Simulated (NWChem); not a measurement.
# AlH4SO2Cl; SMILES of its parts S.[OH][Al]([OH])[Cl]

```xyz
9

Al     0.5540    -0.2378     0.0327
Cl    -0.9426    -1.7757     0.0358
O      1.1680     0.3284     1.5412
H      1.9475    -0.1034     1.9136
O      1.5729    -0.1554    -1.3517
H      1.4162    -0.7731    -2.0772
S     -0.9410     1.7732    -0.2201
H     -1.4301     1.7296     1.0371
H      0.0159     2.6714     0.0969
```
Atoms are numbered in this order, from 1.

Program: NWChem. The geometry was optimised at B3LYP/6-31G* (spherical d). Level MN15/def2-SVP: energy and gradient on several grids; changes count from the extra-fine grid, which is no exact limit either.

```json
[
 {"grid": "xcoarse", "size of the energy change (μHa)": "40000", "largest change of a gradient component (μHa/bohr)": "2000", "time, medium = 1 (rough)": "0.5"},
 {"grid": "coarse", "size of the energy change (μHa)": "600", "largest change of a gradient component (μHa/bohr)": "900", "time, medium = 1 (rough)": "about 1"},
 {"grid": "medium", "size of the energy change (μHa)": "< 10", "largest change of a gradient component (μHa/bohr)": "200", "time, medium = 1 (rough)": "about 1"},
 {"grid": "fine", "size of the energy change (μHa)": "< 10", "largest change of a gradient component (μHa/bohr)": "< 30", "time, medium = 1 (rough)": "about 1"},
 {"grid": "xfine", "size of the energy change (μHa)": "< 10", "largest change of a gradient component (μHa/bohr)": "< 30", "time, medium = 1 (rough)": "about 1"}
]
```
